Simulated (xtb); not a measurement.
ClHg, doublet, from a rough starting geometry (GFN-xTB shapes and energies of metal compounds can be far from the true ones) (the spin is typed, not shown lowest).

Here is a job for xtb.
```
$ xtb mol.xyz --gfn 2 --uhf 1 --opt vtight --json

# file mol.xyz
2

Hg    -0.76817666    -0.81209279    -0.74431502
Cl     0.70979055     0.77405952     0.75880051
```

Q: Estimate the dipole moment that GFN2-xTB in xtb returns for this input.

A: 1.94 D

Q: Predict the total energy at the end of the optimisation from GFN2-xTB.

A: -5.3583 Eh
